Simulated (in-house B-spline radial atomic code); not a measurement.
**Binding energies in Cm XXXII (Cm31+)**

NIST's tabulated ground configuration is [Kr] 4d10 4f14 5s2 5p3; each binding energy is the energy of the ion with one electron taken from that subshell, relaxed, less that of the parent. Level of theory: Dirac-Hartree-Fock, average of configuration, Fermi nucleus of rms radius 5.81532 fm; calculated with an all-electron radial atomic-structure program (B-spline basis). Energies include first-order Breit, QED and recoil terms.

```tsv
subshell	X-ray name	binding energy (eV)	-ε (eV)	relaxation (eV)
1s	K	129180	130128.5	92.1
3s	M1	7263.2	7312.5	22.6
3d3/2	M4	5146.8	5181.1	24.3
3d5/2	M5	4930.7	4960.8	23.1
4s	N1	2575.4	2588.2	5.7
4d3/2	N4	1801.7	1808.7	4.9
4d5/2	N5	1746.3	1752.1	4.5
4f5/2	N6	1368.2	1374.0	5.4
4f7/2	N7	1353.5	1358.6	5.2
5s	O1	1180.6	1183.5	0.6
5p	O2,3	1041.4	1043.3	0.5
```

Relaxation = -ε minus the binding energy without Breit, QED and recoil terms.

Emission lines follow as differences of binding energies, with λ = 12398.42 eV·Å / E:

```
 line          holes  energy (eV)  wavelength (Å)
M5-N7  3d5/2 → 4f7/2       3577.2           3.466
M4-N6  3d3/2 → 4f5/2       3778.6          3.2812
```

Task: What does it cost to remove two 1s electrons?

Result: 260590 eV, which is 2234 eV more than the two single binding energies together.

Time and hardware: 24 timed runs behind this took 0.58 to 1.7 s of wall time each (median 0.66 s), on one thread (processor not recorded).
